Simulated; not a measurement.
Values are calculated unless marked as measured or tabulated.
Kinetic energies: the exact non-interacting value of the Kohn-Sham orbitals and orbital-free approximations, as 100 (|E| - |E exact|)/|E exact|, negative where the magnitude is too small. Species: In+ [Kr] 4d10 5s2; Ag+ [Kr] 4d10; Rn3+ [Hg] 6p3; Be [He] 2s2. Level of theory: non-relativistic Kohn-Sham, r2SCAN, spin-polarised, spherical densities, point nucleus; meta-GGA in the generalised Kohn-Sham scheme (a radial shooting solver on a logarithmic mesh with Libxc functionals). Every spin shell is full or empty, so the densities are truly spherical. Functionals are evaluated on that one density, not self-consistently.

functional           In+      Ag+     Rn3+       Be
exact (hartree)  5740.13  5197.64  21864.4  14.5821
Thomas-Fermi       -5.31    -5.38    -4.49   -10.06
TF + vW/5          +3.06    +3.11    +2.42    +8.69
LC94               +0.09    +0.09    +0.04    +0.29
APBEK              +0.14    +0.14    +0.07    +0.29
revAPBEK           +0.32    +0.33    +0.20    +1.12
Perdew 92          -0.65    -0.65    -0.64    +0.37
Thakkar            -0.54    -0.53    -0.78    +0.53
PG1               +15.23   +15.48   +12.09   +47.36
DePristo-Kress     -0.07    -0.07    -0.18    -1.17

Time and hardware: 4 timed runs behind this needed 0.21 to 0.62 s of wall time each, on one thread (processor not recorded).
